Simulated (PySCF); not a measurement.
PySCF input (M06-2X/def2-TZVPD):

```python
from pyscf import gto, scf, dft

mol = gto.M(
    atom='''
    F    -0.00000000   -0.00000000   -1.85692335
    S     0.00000000    0.00000000    0.00000000
    F     0.00000000    0.00000000    1.85692335
    ''',
    basis='def2-tzvpd',
    charge=-1,
    spin=1,
    symmetry='D2h',
    verbose=4,
)

mf = dft.UKS(mol, xc='m062x').density_fit(auxbasis='def2-universal-jkfit')
mf.grids.level = 4
mf.conv_tol = 1e-9
mf.max_cycle = 100
mf.max_memory = 1500
mf.kernel()
if not mf.converged:
    mf = mf.newton()
    mf.kernel(mf.make_rdm1())
mf.analyze()
```

Output:

```
PySCF version 2.14.0

[INPUT] verbose = 4
[INPUT] num. atoms = 3
[INPUT] num. electrons = 35
[INPUT] charge = -1
[INPUT] spin (= nelec alpha-beta = 2S) = 1
[INPUT] symmetry D2h subgroup None
[INPUT] Mole.unit = angstrom
[INPUT] Symbol           X                Y                Z      unit          X                Y                Z       unit  Magmom
[INPUT]  1 F      0.000000000000   0.000000000000  -1.856923350000 AA    0.000000000000   0.000000000000  -3.509076565810 Bohr   0.0
[INPUT]  2 S      0.000000000000   0.000000000000   0.000000000000 AA    0.000000000000   0.000000000000   0.000000000000 Bohr   0.0
[INPUT]  3 F      0.000000000000   0.000000000000   1.856923350000 AA    0.000000000000   0.000000000000   3.509076565810 Bohr   0.0

nuclear repulsion = 93.6143722826362
point group symmetry = Dooh, use subgroup D2h
symmetry origin: [0. 0. 0.]
symmetry axis x: [1. 0. 0.]
symmetry axis y: [0. 1. 0.]
symmetry axis z: [0. 0. 1.]
num. orbitals of irrep Ag = 30
num. orbitals of irrep B1g = 7
num. orbitals of irrep B2g = 12
num. orbitals of irrep B3g = 12
num. orbitals of irrep Au = 5
num. orbitals of irrep B1u = 26
num. orbitals of irrep B2u = 17
num. orbitals of irrep B3u = 17
number of shells = 44
number of NR pGTOs = 182
number of NR cGTOs = 126
basis = def2-tzvpd
ecp = {}

******** <class 'pyscf.df.df_jk.DFSymAdaptedUKS'> ********
method = DFSymAdaptedUKS
initial guess = minao
damping factor = 0
level_shift factor = 0
DIIS = <class 'pyscf.scf.diis.CDIIS'>
diis_start_cycle = 1
diis_space = 8
diis_damp = 0
SCF conv_tol = 1e-09
SCF conv_tol_grad = None
SCF max_cycles = 100
direct_scf = False
number electrons alpha = 18  beta = 17
XC library pyscf.dft.libxc version 7.1.2
    S. Lehtola, C. Steigemann, M. J. T. Oliveira, and M. A. L. Marques,  SoftwareX 7, 1–5 (2018)
XC functionals = m062x
    Y. Zhao and D. G. Truhlar,  Theor. Chem. Acc. 120, 215 (2008)
    Y. Zhao and D. G. Truhlar,  Theor. Chem. Acc. 120, 215 (2008)
radial grids:
    Treutler-Ahlrichs [JCP 102, 346 (1995); DOI:10.1063/1.469408] (M4) radial grids

becke partition: Becke, JCP 88, 2547 (1988); DOI:10.1063/1.454033
pruning grids: <function nwchem_prune>
grids dens level: 4
symmetrized grids: D2h
[...]
beta  HOMO (B2u) = -0.0763567947068022  LUMO (B3u) = 0.0949197373750224
  HOMO = -0.0763567947068  LUMO = 0.094919737375  gap/eV = 4.66067
Extra cycle  E= -597.89083003708  delta_E= -9.32e-12  |g|= 3.47e-06  |ddm|= 6.07e-06
converged SCF energy = -597.89083003708  <S^2> = 0.7547526  2S+1 = 2.004747
**** SCF Summaries ****
Total Energy =                        -597.890830037080150
Nuclear Repulsion Energy =              93.614372282636225
One-electron Energy =                -1024.283929082923123
Two-electron Energy =                  332.778726763206862
Two-electron Coulomb Energy =          379.480035769790732
DFT Exchange-Correlation Energy =      -46.701309006583891
HOMO-LUMO gap [eV] =                     4.660671830645443
Wave-function symmetry = B3u
alpha occupancy for each irrep:     Ag  B1g  B2g  B3g   Au  B1u  B2u  B3u
                                     6    0    1    1    0    4    3    3
beta  occupancy for each irrep:     Ag  B1g  B2g  B3g   Au  B1u  B2u  B3u
                                     6    0    1    1    0    4    3    2
**** MO energy ****
alpha MO #1 (Ag #1), energy= -89.7666296695967 occ= 1
alpha MO #2 (Ag #2), energy= -24.9774615072379 occ= 1
alpha MO #3 (B1u #1), energy= -24.9774606956965 occ= 1
alpha MO #4 (Ag #3), energy= -8.1094561451418 occ= 1
alpha MO #5 (B3u #1), energy= -6.03640120399414 occ= 1
alpha MO #6 (B1u #2), energy= -6.03049192311056 occ= 1
alpha MO #7 (B2u #1), energy= -6.02012038639881 occ= 1
alpha MO #8 (Ag #4), energy= -1.04671512924035 occ= 1
alpha MO #9 (B1u #3), energy= -1.04138302502989 occ= 1
alpha MO #10 (Ag #5), energy= -0.577665202470499 occ= 1
alpha MO #11 (B1u #4), energy= -0.344152809644061 occ= 1
alpha MO #12 (B3u #2), energy= -0.288211293681277 occ= 1
alpha MO #13 (B2u #2), energy= -0.276733723909858 occ= 1
alpha MO #14 (B2g #1), energy= -0.26730909610357 occ= 1
alpha MO #15 (B3g #1), energy= -0.260036748568188 occ= 1
alpha MO #16 (Ag #6), energy= -0.192963169720208 occ= 1
alpha MO #17 (B3u #3), energy= -0.126197964657582 occ= 1
alpha MO #18 (B2u #3), energy= -0.0942400803376255 occ= 1
alpha MO #19 (B1u #5), energy= 0.162406993419733 occ= 0
alpha MO #20 (B3u #4), energy= 0.173176043343064 occ= 0
alpha MO #21 (Ag #7), energy= 0.173318680994683 occ= 0
alpha MO #22 (B2u #4), energy= 0.176688506860215 occ= 0
alpha MO #23 (B2g #2), energy= 0.256171183441349 occ= 0
alpha MO #24 (B3g #2), energy= 0.25731491359337 occ= 0
alpha MO #25 (Ag #8), energy= 0.271255702047739 occ= 0
alpha MO #26 (B1u #6), energy= 0.276710102582154 occ= 0
alpha MO #27 (B1u #7), energy= 0.291257828349656 occ= 0
alpha MO #28 (B3u #5), energy= 0.330000876449217 occ= 0
alpha MO #29 (B2u #5), energy= 0.33168124841079 occ= 0
alpha MO #30 (B1g #1), energy= 0.344729100669392 occ= 0
alpha MO #31 (Ag #9), energy= 0.345313311850489 occ= 0
alpha MO #32 (Ag #10), energy= 0.440632181930241 occ= 0
alpha MO #33 (B1u #8), energy= 0.466344699855224 occ= 0
alpha MO #34 (B2g #3), energy= 0.467718871284271 occ= 0
alpha MO #35 (B3g #3), energy= 0.472300071297735 occ= 0
alpha MO #36 (Ag #11), energy= 0.53000895065265 occ= 0
alpha MO #37 (B3u #6), energy= 0.587026310057047 occ= 0
alpha MO #38 (B2u #6), energy= 0.599882223406176 occ= 0
alpha MO #39 (B1u #9), energy= 0.679430220944149 occ= 0
alpha MO #40 (Au #1), energy= 0.704136939192744 occ= 0
alpha MO #41 (B1u #10), energy= 0.704519924645365 occ= 0
alpha MO #42 (Ag #12), energy= 0.712513984838901 occ= 0
alpha MO #43 (B1g #2), energy= 0.713049826703909 occ= 0
alpha MO #44 (B2g #4), energy= 0.713453886963045 occ= 0
alpha MO #45 (B3g #4), energy= 0.723069107510005 occ= 0
alpha MO #46 (Ag #13), energy= 0.747156585051245 occ= 0
alpha MO #47 (B1g #3), energy= 0.809673010158507 occ= 0
alpha MO #48 (Ag #14), energy= 0.809681824623269 occ= 0
alpha MO #49 (B2g #5), energy= 0.88931802088902 occ= 0
alpha MO #50 (B3g #5), energy= 0.89331874048133 occ= 0
alpha MO #51 (B3u #7), energy= 0.898894623077481 occ= 0
alpha MO #52 (B2u #7), energy= 0.901382122343101 occ= 0
alpha MO #53 (Ag #15), energy= 0.953118157087893 occ= 0
alpha MO #54 (B1u #11), energy= 0.957516145037122 occ= 0
alpha MO #55 (B3u #8), energy= 1.02965874961579 occ= 0
alpha MO #56 (B2u #8), energy= 1.03612740738616 occ= 0
alpha MO #57 (Ag #16), energy= 1.1611591371153 occ= 0
alpha MO #58 (B1u #12), energy= 1.25929413150201 occ= 0
alpha MO #59 (B2g #6), energy= 1.27215646223305 occ= 0
alpha MO #60 (B3g #6), energy= 1.2797894040234 occ= 0
alpha MO #61 (Ag #17), energy= 1.29472145087787 occ= 0
alpha MO #62 (Ag #18), energy= 1.51846588924435 occ= 0
alpha MO #63 (B1u #13), energy= 1.59146499871992 occ= 0
alpha MO #64 (B1g #4), energy= 1.8070717943164 occ= 0
alpha MO #65 (Ag #19), energy= 1.80736165351453 occ= 0
alpha MO #66 (B3u #9), energy= 1.87311869836546 occ= 0
alpha MO #67 (B2u #9), energy= 1.87379595536453 occ= 0
alpha MO #68 (B1u #14), energy= 1.92827149383324 occ= 0
alpha MO #69 (Au #2), energy= 1.92957388944419 occ= 0
alpha MO #70 (B3u #10), energy= 1.97353364785873 occ= 0
alpha MO #71 (B2u #10), energy= 1.9909299496231 occ= 0
alpha MO #72 (B2g #7), energy= 1.99987061963534 occ= 0
alpha MO #73 (B3g #7), energy= 2.02526650744485 occ= 0
alpha MO #74 (B3u #11), energy= 2.0348914532757 occ= 0
alpha MO #75 (B2u #11), energy= 2.0723349764505 occ= 0
alpha MO #76 (B1u #15), energy= 2.09090185434522 occ= 0
alpha MO #77 (Ag #20), energy= 2.35457854903319 occ= 0
alpha MO #78 (B1u #16), energy= 2.37544524705892 occ= 0
alpha MO #79 (Au #3), energy= 2.53005165838768 occ= 0
alpha MO #80 (B1u #17), energy= 2.53006250600187 occ= 0
alpha MO #81 (Ag #21), energy= 2.56923617478035 occ= 0
alpha MO #82 (B1g #5), energy= 2.56926349464107 occ= 0
alpha MO #83 (B2g #8), energy= 2.61216450442855 occ= 0
alpha MO #84 (B3g #8), energy= 2.61809900113626 occ= 0
alpha MO #85 (B3u #12), energy= 2.80310388287312 occ= 0
alpha MO #86 (B2u #12), energy= 2.81379737648469 occ= 0
alpha MO #87 (Ag #22), energy= 3.18058195794439 occ= 0
alpha MO #88 (B1u #18), energy= 3.34691749316668 occ= 0
alpha MO #89 (B3u #13), energy= 3.65864349811709 occ= 0
alpha MO #90 (B2u #13), energy= 3.66570057123823 occ= 0
alpha MO #91 (B2g #9), energy= 3.71983437530951 occ= 0
alpha MO #92 (B3g #9), energy= 3.72604086510978 occ= 0
alpha MO #93 (Ag #23), energy= 3.88320516777262 occ= 0
alpha MO #94 (B1u #19), energy= 4.15333249619493 occ= 0
alpha MO #95 (Ag #24), energy= 4.32560776199929 occ= 0
alpha MO #96 (B1u #20), energy= 4.69897989340157 occ= 0
alpha MO #97 (B1g #6), energy= 7.17439826026446 occ= 0
alpha MO #98 (Ag #25), energy= 7.17446150259082 occ= 0
alpha MO #99 (Au #4), energy= 7.17894526959524 occ= 0
alpha MO #100 (B1u #21), energy= 7.17906796998903 occ= 0
alpha MO #101 (B2g #10), energy= 7.18591948182048 occ= 0
alpha MO #102 (B3g #10), energy= 7.18592613791277 occ= 0
[...]
```
